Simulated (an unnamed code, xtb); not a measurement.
Two isomers of CH7ClSi2

Structure a: `C[SiH2][SiH2]Cl`, a singlet. Structure b: `[SiH3]C[SiH2]Cl`, a singlet. Both are isolated molecules in the gas phase, relaxed with B3LYP-D3(BJ)/def2-SVP, each in the lowest conformer that the search found.

Runs give these differences E(b) − E(a): GFN2-xTB −0.215 eV; HF/STO-3G +0.115 eV (at GFN2-xTB geometries); r2SCAN-D4/def2-SVP −0.134 eV (at GFN2-xTB geometries).

Problem. Estimate E(b) − E(a) at the level CCSD(T)/def2-SVP + ΔMP2/def2-TZVPP.

Solution. Calculated at CCSD(T)/def2-SVP + ΔMP2/def2-TZVPP: E(b) − E(a) = −0.162 eV, so structure b lies lower.

How the difference moves with the method:

| level | geometry | E(b) − E(a) (eV) | departure from the last row (eV) | job, with rough time for the two |
| --- | --- | --- | --- | --- |
| GFN2-xTB | GFN2-xTB | −0.215 | −0.053 | optimisation |
| HF/STO-3G | GFN2-xTB | +0.115 | +0.276 | single point, 0.32 s |
| r2SCAN-D4/def2-SVP | GFN2-xTB | −0.134 | +0.027 | single point, 3.6 s |
| B3LYP-D3(BJ)/def2-SVP | B3LYP-D3(BJ)/def2-SVP | −0.096 | +0.066 | optimisation, 28 s |
| HF/def2-SVP | B3LYP-D3(BJ)/def2-SVP | −0.188 | −0.027 | part of the CCSD(T) run |
| MP2/def2-SVP | B3LYP-D3(BJ)/def2-SVP | −0.208 | −0.046 | part of the CCSD(T) run |
| CCSD(T)/def2-SVP | B3LYP-D3(BJ)/def2-SVP | −0.150 | +0.011 | single point |
| CCSD(T)/def2-SVP + ΔMP2/def2-TZVPP | B3LYP-D3(BJ)/def2-SVP | −0.162 |  | single point, 20 s |

As drawn, b has 1 C–Si, 1 Si–H in place of 1 Si–Si, 1 C–H.

HF/STO-3G puts the two in the other order. The largest departure from CCSD(T)/def2-SVP + ΔMP2/def2-TZVPP is that of HF/STO-3G, 0.276 eV. The last row adds to CCSD(T) the change of the MP2 difference between the two basis sets, here −0.011 eV.

With harmonic frequencies from B3LYP-D3(BJ)/def2-SVP (ideal gas, rigid rotor, one conformer each, 298.15 K, 1 atm): on the last row, ΔE + ΔZPE = −0.204 eV. A mode under 50 cm⁻¹ makes harmonic enthalpies and free energies unreliable, so none is given.

The correlated steps freeze 16 core orbitals. Run with the unnamed code, xtb 6.7.1; the last row on 2 threads of Arm Neoverse V1 on a shared host.
